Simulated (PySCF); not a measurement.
C7H8.
Atom-mapped SMILES: `[CH:1]#[C:2][C@@H:3]1[CH2:4][C@@H:5]2[CH2:6][C@H:7]12` (hydrogens: H8 on C1; H9 on C3; H10, H11 on C4; H12 on C5; H13, H14 on C6; H15 on C7)

The calculation used TDDFT CAM-B3LYP/def2-SVPD, vertical, gas phase, core orbitals frozen in the response in PySCF. Geometry: PBE0-D3(BJ)/def2-SVP; no solvent, vibrations or thermal averaging.

Computed states:

```json
{"state": "S1", "E (eV)": "6.39", "f": "0.0001"}
{"state": "S2", "E (eV)": "6.64", "f": "0.0043"}
{"state": "S3", "E (eV)": "6.65", "f": "0.0007"}
{"state": "S4", "E (eV)": "7.43", "f": "0.0095"}
{"state": "S5", "E (eV)": "7.56", "f": "0.054"}
{"state": "S6", "E (eV)": "7.59", "f": "0.030"}
```

Each state is given a Gaussian of 0.4 eV full width at half maximum, with ε(max) = 2.175×10⁸ f / Δν̃ (Δν̃ the width in cm⁻¹). The width is an assumption, not a result. The curve ends short of the highest state used, and states not computed would add to its high-energy end.

Task: Give the broadened spectrum and its maxima.

Result: 
| E (eV) | ε (L mol⁻¹ cm⁻¹) |
| --- | --- |
| 5.79 | 0 |
| 5.83 | 0 |
| 5.87 | 0 |
| 5.91 | 0 |
| 5.95 | 0 |
| 5.99 | 1 |
| 6.03 | 1 |
| 6.08 | 2 |
| 6.12 | 4 |
| 6.16 | 8 |
| 6.20 | 14 |
| 6.24 | 23 |
| 6.28 | 38 |
| 6.32 | 59 |
| 6.37 | 96 |
| 6.41 | 135 |
| 6.45 | 180 |
| 6.49 | 227 |
| 6.53 | 272 |
| 6.57 | 309 |
| 6.61 | 333 |
| 6.66 | 338 |
| 6.70 | 321 |
| 6.74 | 289 |
| 6.78 | 247 |
| 6.82 | 200 |
| 6.86 | 154 |
| 6.90 | 117 |
| 6.95 | 87 |
| 6.99 | 83 |

Maxima: 187 nm (6.64 eV), ε about 340, made up of S2 (85%) and S3 (14%) (ε in L mol⁻¹ cm⁻¹; maxima over ε = 5, shares over 10%). At its high-energy end, 6.99 eV, the curve is still rising (ε about 83, from S2, S4 and S5).

Task: Does any computed singlet lie in the visible range?

Result: No computed singlet lies in the visible range (380 to 750 nm); the lowest, at 194 nm, stands 3.12 eV above its violet end (3.26 eV).

Task: What would ε be at 6.64 eV, the highest of these maxima, with half the width (0.2 eV)?

Result: About 674 L mol⁻¹ cm⁻¹ against 339, a factor of about 1.99; a lone state at its own centre would give exactly 2.

Task: On this curve, what absorbance would a 10⁻⁵ mol/L sample give at 193 nm over a 1 cm path?

Result: 193 nm is 6.424 eV, where ε is about 150 L mol⁻¹ cm⁻¹, so A = ε c l ≈ 0.0015 (Beer–Lambert, with the gas-phase spectrum and the assumed width).

Time and hardware: the TDDFT CAM-B3LYP/def2-SVPD run behind this (15 atoms in its input) took 85 s of wall time on one thread (processor not recorded).
